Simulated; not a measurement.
Reactions of H₄InNOS, SMILES `[NH2][In]([OH])[SH]`.

Gas-phase electronic energies from the program, PBE0-D4/def2-TZVP geometries. CBS: MP2 limit from def2 TZ/QZ plus the TZ coupled-cluster correction, frozen cores. This one scheme is used for every species, atoms too. Functionals use def2-TZVPP. Open shells (•) are unrestricted, without spin–orbit coupling. Spin–orbit coupling would lower the free atoms: a little for O, S; strongly for In. def2 core potentials past Kr. For Br, In, Sn outer-core shells are correlated without core-valence functions, so the limit isn't a true one: a few kJ/mol of doubt a bond, and 10 to 20 or more in all where bonds break to atoms. Scalar relativity is left out up to krypton. One conformer a species, not always the lowest.

```json
{"reaction": "`[NH2][In]([OH])[SH]` → `[NH2][In][OH]`• + `[SH]`•", "MP2/CBS(def2) (eV)": "3.55", "B2PLYP (eV)": "3.07", "HF/CBS(def2) (eV)": "2.25"}
{"reaction": "`[NH2][In]([OH])[SH]` + `O[SiH3]` → `[NH2][In]([SH])[O][SiH3]` + H₂O", "MP2/CBS(def2) (eV)": "-0.27", "B2PLYP (eV)": "-0.19", "HF/CBS(def2) (eV)": "-0.25"}
{"reaction": "`[NH2][In]([OH])[SH]` + HBr → `[NH2][In]([OH])[Br]` + H₂S", "MP2/CBS(def2) (eV)": "-0.51", "B2PLYP (eV)": "-0.52", "HF/CBS(def2) (eV)": "-0.67"}
{"reaction": "`[NH2][In]([OH])[SH]` → 4 H• + In• + N• + O• + S•", "MP2/CBS(def2) (eV)": "25.81", "B2PLYP (eV)": "24.63", "HF/CBS(def2) (eV)": "15.99"}
{"reaction": "`[NH2][In]([OH])[SH]` + HCl → `[OH][In]([SH])[Cl]` + NH₃", "MP2/CBS(def2) (eV)": "-1.12", "B2PLYP (eV)": "-1.16", "HF/CBS(def2) (eV)": "-1.34"}
{"reaction": "`[NH2][In]([OH])[SH]` + HBr → `[OH][In]([SH])[Br]` + NH₃", "MP2/CBS(def2) (eV)": "-1.35", "B2PLYP (eV)": "-1.35", "HF/CBS(def2) (eV)": "-1.54"}
{"reaction": "`[NH2][In]([OH])[SH]` + H–F → `[OH][In]([F])[SH]` + NH₃", "MP2/CBS(def2) (eV)": "-0.44", "B2PLYP (eV)": "-0.59", "HF/CBS(def2) (eV)": "-0.70"}
{"reaction": "`[NH2][In]([OH])[SH]` + CH₃OH → `C[O][In]([NH2])[SH]` + H₂O", "MP2/CBS(def2) (eV)": "0.00", "B2PLYP (eV)": "0.07", "HF/CBS(def2) (eV)": "0.11"}
{"reaction": "`[NH2][In]([OH])[SH]` + `C[O][SnH2][SH]` → `C[O][In]([NH2])[SH]` + `[OH][SnH2][SH]`", "MP2/CBS(def2) (eV)": "-0.02", "B2PLYP (eV)": "-0.03", "HF/CBS(def2) (eV)": "-0.02"}
{"reaction": "`[NH2][In]([OH])[SH]` + `O[SiH3]` → `[OH][In]([SH])[O][SiH3]` + NH₃", "MP2/CBS(def2) (eV)": "-0.42", "B2PLYP (eV)": "-0.40", "HF/CBS(def2) (eV)": "-0.45"}
```

Question: Give the CCSD(T)/CBS values in the same order. (An estimate is asked.)

Answer: the program gave: 3.36, -0.27, -0.51, 25.35, -1.12, -1.33, -0.49, 0.01, -0.03, -0.43 eV.

Largest T1 diagnostic: 0.021, for `[NH2][In][OH]`•.

Wall times of runs on species here (2 to 11 atoms): PBE0-D4/def2-TZVPP single point (20 runs), 0.15 to 15 s each on 2 to 4 threads; CCSD(T)/def2-TZVPP single point (20 runs), 0.25 s to 6.9 min each on 2 to 4 threads, plus one NVIDIA H100 GPU for 6 of the runs; PBE0-D4/def2-TZVP relaxation (20 runs), 0.6 s to 4 min each on 2 to 4 threads, plus one NVIDIA H100 GPU for 4 of the runs; PBE0-D4/def2-TZVP vibrational analysis (15 runs), 0.8 s to 6.7 min each on 2 to 4 threads, plus one NVIDIA H100 GPU for one of the runs. They ran on various AMD EPYC and Intel Xeon processors (where recorded). Some hosts and some GPUs were shared with other jobs. The program was a development build.
